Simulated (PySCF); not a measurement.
These are PBE-D3(BJ)/def2-TZVP // PBE0-D3(BJ)/def2-SVP run with PySCF 2.14.0 values and carry that method's errors. Gas-phase values, no solvent. 

Reference species: [Ga(CH3)3(NH3)] (neutral, multiplicity 1).

- HOMO: -5.50 eV
- dipole moment: 4.45 D
- S1 oscillator strength: 0.008

Changed species: [Ga(CH3)3(NCH)] (adduct with NCH; the reference has adduct with NH3).

### Question
What does the change do to the HOMO, dipole moment and S1 oscillator strength?

### Answer
the HOMO decreases by 0.07 eV, to -5.57 eV; the dipole moment goes up by 0.69 D, to 5.14 D; the S1 oscillator strength stays essentially unchanged.
